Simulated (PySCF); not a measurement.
Job file and geometry (Å, from PBE0-D3(BJ)/def2-SVP) of an NMR shielding run on SMILES O=CO[SiH](O)O, CH$_{4}$O$_{4}$Si, PySCF, GIAO B97-2/pcSseg-2 NMR shielding, non-relativistic, gas phase; density fitting, a coarse starting grid and PySCF grid level 2 are the driver's defaults:

```
{"job": {"kind": "nmr", "xc": "B97-2", "basis": "pcSseg-2", "pop": false}, "charge": 0, "multiplicity": 1}
O      2.001291     1.009454     0.235419
C      1.797114    -0.148079    -0.035364
O      0.612414    -0.713450    -0.170519
Si    -0.917650     0.078131    -0.064578
O     -0.655473     1.528461     0.647594
O     -1.928924    -0.868209     0.807839
H      2.615674    -0.877919    -0.203166
H     -1.444150     0.103237    -1.439457
H      0.288873     1.772404     0.619898
H     -1.865373    -0.817263     1.766720
```

Question: Write the output of this run.

Answer: 
```
coarse grid: 9536 points
cycle   1  E = -630.8048267751  dE =  1.021e+00  |g| = 1.342e+00  |ddm| = 2.355e+00
cycle   2  E = -630.2285575651  dE =  5.763e-01  |g| = 2.204e+00  |ddm| = 1.765e+00
cycle   3  E = -631.0949988761  dE = -8.664e-01  |g| = 3.286e-01  |ddm| = 1.279e+00
cycle   4  E = -631.1131882492  dE = -1.819e-02  |g| = 1.226e-01  |ddm| = 1.980e-01
cycle   5  E = -631.1157401650  dE = -2.552e-03  |g| = 1.861e-02  |ddm| = 5.581e-02
cycle   6  E = -631.1158083803  dE = -6.822e-05  |g| = 5.265e-03  |ddm| = 1.362e-02
cycle   7  E = -631.1158131168  dE = -4.737e-06  |g| = 1.851e-03  |ddm| = 3.623e-03
final grid: 89456 points
cycle   8  E = -631.1134032713  dE = -9.162e-05  |g| = 5.437e-03  |ddm| = 2.647e-02
cycle   9  E = -631.1133972400  dE =  6.031e-06  |g| = 7.559e-03  |ddm| = 5.403e-03
cycle  10  E = -631.1134064902  dE = -9.250e-06  |g| = 1.649e-03  |ddm| = 4.039e-03
cycle  11  E = -631.1134068526  dE = -3.624e-07  |g| = 7.717e-04  |ddm| = 9.498e-04
cycle  12  E = -631.1134069565  dE = -1.039e-07  |g| = 9.309e-05  |ddm| = 3.605e-04
cycle  13  E = -631.1134069575  dE = -9.948e-10  |g| = 4.766e-05  |ddm| = 5.930e-05
cycle  14  E = -631.1134069579  dE = -3.793e-10  |g| = 5.189e-06  |ddm| = 2.169e-05
converged SCF energy = -631.1134069579

GIAO shielding tensors (ppm)
atom      isotropic    diamagn.    paramagn.     s11        s22        s33       span
  0 O      -92.012     399.496    -491.508   -339.054   -201.371    264.389    603.443
  1 C       14.998     249.845    -234.847    -82.935     54.305     73.625    156.560
  2 O       86.354     400.306    -313.952    -71.793    150.365    180.491    252.284
  3 Si     397.143     876.683    -479.540    353.018    409.975    428.438     75.420
  4 O      251.075     389.270    -138.195    219.043    238.969    295.214     76.171
  5 O      264.168     385.629    -121.461    224.046    255.413    313.044     88.997
  6 H       23.283      26.867      -3.584     18.997     23.651     27.199      8.202
  7 H       26.585      29.337      -2.752     23.423     24.025     32.307      8.884
  8 H       25.533      32.323      -6.790     14.839     21.438     40.322     25.484
  9 H       29.111      31.293      -2.182     22.144     23.948     41.242     19.098
```

Question: Turn these shieldings into chemical shifts. Chemical shifts δ = σref − σ; ¹⁷O (σ = 326.24 ppm) against H2O; TMS for ¹³C (σ = 183.46 ppm) and ²⁹Si (σ = 347.59 ppm) and ¹H (σ = 31.36 ppm), all at this level.

Answer: Averaging equivalent atoms: O 0: 418.3; O 2: 239.9; O 4/5: 68.6; C 1: 168.5; Si 3: -49.6; H 6: 8.08; H 7: 4.77; H 8/9: 4.04 ppm. Unscaled 17O shifts of doubly bonded oxygen tend to come out too high, by tens of ppm or more. Experimental scales use liquid or dissolved standards, which lie at an offset from isolated H2O (liquid H2O: subtract about 36 ppm).

Size and cost of the density-fitted run: 279 basis functions, 46 s wall time on 1 thread of an x86-64 server CPU, shared host.
